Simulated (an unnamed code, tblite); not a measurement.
Cost and result up the ladder for Ti(OEt)2(NMe2)2 (C8H22N2O2Ti) (35 atoms). The state is a singlet with charge 0. Geometry: r2SCAN-D4/def2-SVP.

```xyz
35

Ti    0.178    0.195    0.113
O    -1.017    0.299   -1.233
C    -2.299    0.000   -1.705
C    -2.874   -1.253   -1.061
H    -2.970    0.863   -1.521
H    -2.249   -0.128   -2.806
H    -3.879   -1.470   -1.456
H    -2.226   -2.123   -1.262
H    -2.941   -1.129    0.032
O     0.681    1.811    0.756
C     0.797    3.180    0.497
C     1.031    3.458   -0.979
H    -0.120    3.703    0.839
H     1.633    3.589    1.098
H     1.112    4.539   -1.174
H     1.961    2.973   -1.318
H     0.198    3.055   -1.579
N     1.661   -0.791   -0.534
C     1.701   -1.613   -1.717
C     2.920   -0.705    0.168
H     2.469   -1.260   -2.438
H     0.727   -1.596   -2.229
H     1.947   -2.669   -1.479
H     2.834   -0.034    1.038
H     3.253   -1.697    0.540
H     3.730   -0.311   -0.481
N    -0.546   -0.816    1.553
C    -1.388   -0.140    2.513
C    -0.396   -2.225    1.811
H    -2.424   -0.544    2.520
H    -1.448    0.938    2.288
H    -0.995   -0.239    3.547
H     0.281   -2.681    1.072
H     0.024   -2.416    2.822
H    -1.368   -2.762    1.763
```

The unnamed code on 4 threads of AMD EPYC 7B13 on a shared host; xTB runs through tblite. Times are rough, summed over both states, and most runs start from the orbitals of an earlier one. PBE0-D4/def2-SVP serves as the yardstick here, not as an exact answer. The other state is a doublet.

The xTB rows come from tblite.

Raw xTB energies of ions are shifted by several eV.

```csv
level,functions,vertical IE (eV),difference from PBE0-D4/def2-SVP (eV)
PBE0-D4/def2-SVP,309,7.22,0.00
GFN1-xTB,101,12.30,5.08
GFN2-xTB,79,11.07,3.85
PBE-D4/def2-SVP,309,6.84,-0.38
```

**Question.** Estimate how long each takes.

**Answer.** PBE-D4/def2-SVP 19 s; PBE0-D4/def2-SVP 37 s. On shared hardware such times vary by a factor of up to 3.
